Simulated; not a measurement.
The gradient vanishes at this geometry of [GaI2]+ (point group C2v).

```xyz
3

Ga     0.1414     0.7600     0.9941
I     -0.1768     1.0059    -1.5414
I      0.0354    -1.7660     0.5474
```
Charge +1, spin multiplicity 3.

**Question.** Is this stationary point a minimum or a saddle point for r2SCAN/def2-TZVP with def2 ECPs, unrestricted? Give the evidence from the Hessian.

**Answer.** Minimum. Vibrational wavenumbers (cm⁻¹): 71, 189, 216. At this level the state lies 1.66 eV above the end found at multiplicity 1. At this point <S²> = 2.01. Spin–orbit coupling is left out, which matters for heavy atoms.
